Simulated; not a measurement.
HOZn, charge +1, triplet, at a GFN2-xTB geometry of the parent state (such geometries of metal compounds can be far from the true shape) (a higher spin typed on purpose: for a closed-shell molecule this is an excited state); PBE/6-31G.

The program was given this input:
Input:
```yaml
crystal:
  periodic: [false, false, false]
  atoms:
    - {symbol: Zn, position_ang: [-0.27093353, -0.14930649, -0.25641287]}
    - {symbol: O, position_ang: [0.88638751, 0.38915537, 0.84414032]}
    - {symbol: H, position_ang: [1.03690579, 1.36595177, 0.93926352]}
basis:
  gaussian:
    orbitals: 6-31G
hamiltonian:
  xc: pbe
total_charge: 1
magnetization: {spin_polarized: true, initial_magnetization: 2}
```

### Question
Write the output that the program gives for this input, abridged.

### Answer

```
Functional definition: PBE
399 factors; integrals over basis functions are off by at most 3.9e-4 eV
mean field evaluation 1: about -50402.6375 eV, gradient 1.1e2 eV
mean field evaluation 2: about -50153.1701 eV, gradient 2.0e2 eV
mean field evaluation 4: about -50440.0398 eV, gradient 5.0e1 eV
mean field evaluation 8: about -50452.1407 eV, gradient 4.4e0 eV
mean field evaluation 16: about -50452.1973 eV, gradient 3.4e-4 eV
mean field evaluation 32: about -50451.7893 eV, gradient 6.1e-1 eV
mean field -50452.19729855 eV, -1854.0840529943 hartree, gradient 1.7e-5 eV, S^2 2.001979; 4 other end points of the search recorded, 0 dependent functions left out
reference -50452.19733930 eV, -1854.0840544918 hartree; 20, 18 occupied and 20, 22 virtual orbitals, 399 factors
Total energy: -50452.19733930 eV, -1854.0840544918 hartree
```
